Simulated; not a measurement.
Reactions of BrH₂InO₂ (`[OH][In]([OH])[Br]`).

Isolated molecules relaxed with PBE0-D4/def2-TZVP; ΔE leaves out vibrations. CBS: MP2 limit from def2 TZ/QZ plus the TZ coupled-cluster correction, frozen cores. This one scheme is used for every species, atoms too. Double bonds are as drawn, so ΔE can hold a change between cis and trans. DFT in def2-TZVPP. No spin–orbit coupling; open shells (•) take unrestricted orbitals. Spin–orbit coupling would lower the free atoms: a little for O; clearly for Br; strongly for In. Elements past krypton have def2 core potentials. For Br, Ga, In outer-core shells are correlated without core-valence functions, so the limit isn't a true one: a few kJ/mol of doubt a bond, and 10 to 20 or more in all where bonds break to atoms. Scalar relativity is left out up to krypton. One conformer a species, not always the lowest.

```json
{"reaction": "`[OH][In]([OH])[Br]` + `B/C=C/CC` → `[CH3][In]([OH])[Br]` + `B/C=C/CO`", "r2SCAN-D4 (kJ/mol)": "70", "CCSD(T)/CBS(def2) (kJ/mol)": "74"}
{"reaction": "`[OH][In]([OH])[Br]` + H₂ → `[OH][InH][OH]` + HBr", "r2SCAN-D4 (kJ/mol)": "106", "CCSD(T)/CBS(def2) (kJ/mol)": "107"}
{"reaction": "`[OH][In]([OH])[Br]` + `BCBN` → `[NH2][In]([OH])[Br]` + `BCBO`", "r2SCAN-D4 (kJ/mol)": "12", "CCSD(T)/CBS(def2) (kJ/mol)": "9"}
{"reaction": "`[OH][In]([OH])[Br]` → Br• + 2 H• + In• + 2 O•", "r2SCAN-D4 (kJ/mol)": "1834", "CCSD(T)/CBS(def2) (kJ/mol)": "1865"}
{"reaction": "`[OH][In]([OH])[Br]` + HBr → `[OH][In]([Br])[Br]` + H₂O", "r2SCAN-D4 (kJ/mol)": "-105", "CCSD(T)/CBS(def2) (kJ/mol)": "-108"}
{"reaction": "`[OH][In]([OH])[Br]` + `C[Si](N)(S)Cl` → `[OH][In]([SH])[Br]` + `C[Si](N)(O)Cl`", "r2SCAN-D4 (kJ/mol)": "-116", "CCSD(T)/CBS(def2) (kJ/mol)": "-113"}
{"reaction": "`[OH][In]([OH])[Br]` + `[Cl][Zn][Cl]` → `[OH][In]([OH])[Cl]` + `[Cl][Zn][Br]`", "r2SCAN-D4 (kJ/mol)": "3", "CCSD(T)/CBS(def2) (kJ/mol)": "3"}
{"reaction": "`[OH][In]([OH])[Br]` + H₂S → `[OH][In]([SH])[Br]` + H₂O", "r2SCAN-D4 (kJ/mol)": "-69", "CCSD(T)/CBS(def2) (kJ/mol)": "-69"}
{"reaction": "`[OH][In]([OH])[Br]` + `[F][Ga]([F])[Br]` → `[OH][In]([Br])[Br]` + `[OH][Ga]([F])[F]`", "r2SCAN-D4 (kJ/mol)": "-39", "CCSD(T)/CBS(def2) (kJ/mol)": "-40"}
```

Largest T1 diagnostic: 0.017, for `[OH][InH][OH]`.

Wall-clock times of runs on species here (2 to 14 atoms): PBE0-D4/def2-TZVPP single point (21 runs), 0.05 to 4.5 s each on 2 to 4 threads; r2SCAN-D4/def2-TZVPP single point (21 runs), 0.2 to 7 s each on 2 to 4 threads; CCSD(T)/def2-TZVPP single point (19 runs), 0.1 s to 3.3 min each on 2 to 4 threads, plus one NVIDIA H100 GPU for 5 of the runs; PBE0-D4/def2-TZVP relaxation (21 runs), 0.15 to 85 s each on 2 to 4 threads, plus one NVIDIA H100 GPU for 4 of the runs; PBE0-D4/def2-TZVP vibrational analysis (16 runs), 0.15 s to 2.9 min each on 2 to 4 threads, plus one NVIDIA H100 GPU for 2 of the runs. They ran on various AMD EPYC and Arm Neoverse processors (where recorded). Some hosts and some GPUs were shared, and the program was a development build.
